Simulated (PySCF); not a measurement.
**A run with a changed setting**

The sound run of Bi(CH3)I2 (singlet) uses PySCF 2.14.0, RKS PBE, Bi def2-SVP with ECP60, C def2-SVP, H def2-SVP, I def2-SVP with ECP28; non-relativistic Hamiltonian with scalar-relativistic core potentials where named; density fitting; no spin-orbit coupling, grid (50, 194), threshold 1e-8 and 55 cycles at the relaxed geometry. This run, with dm0 from free metal ions and neutral atoms, differs:

```python
mol = gto.M(atom='''
Bi     0.64898     0.00000     0.88270
C      2.65885     0.00000    -0.23192
H      2.44923     0.00000    -1.31688
H      3.21724     0.91211     0.05426
H      3.21724    -0.91211     0.05426
I     -0.37489     2.24046    -0.56593
I     -0.37489    -2.24046    -0.56593''',
    basis={'Bi': 'def2-SVP', 'C': 'def2-SVP', 'H': 'def2-SVP', 'I': 'def2-SVP'},
    ecp={'Bi': 'def2-SVP', 'I': 'def2-SVP'},
    charge=5, spin=0)
mf = dft.RKS(mol, xc='PBE')
mf.grids.atom_grid = (50, 194)
mf = mf.density_fit()  # fitting sets: Bi def2-universal-JKFIT, C def2-universal-JKFIT, H def2-universal-JKFIT, I def2-universal-JKFIT
mf.conv_tol = 1e-08; mf.max_cycle = 98
mf.kernel(dm0)
```

What was changed, and how did it end?

The charge was changed. The program refused it. The cycle limit differs too. These settings are unsound on purpose: the numbers aren't the compound's.
```
RuntimeError: Electron number 77 and spin 0 are not consistent
Note mol.spin = 2S = Nalpha - Nbeta, not 2S+1
```

Run from Python with OMP_NUM_THREADS=2; the lines above give its settings.

Timing: one of the runs behind this, made with PySCF (7 atoms in its input), took 40 s of wall time on 2 threads of Arm Neoverse V2. The host was shared with other jobs, which can slow a run.
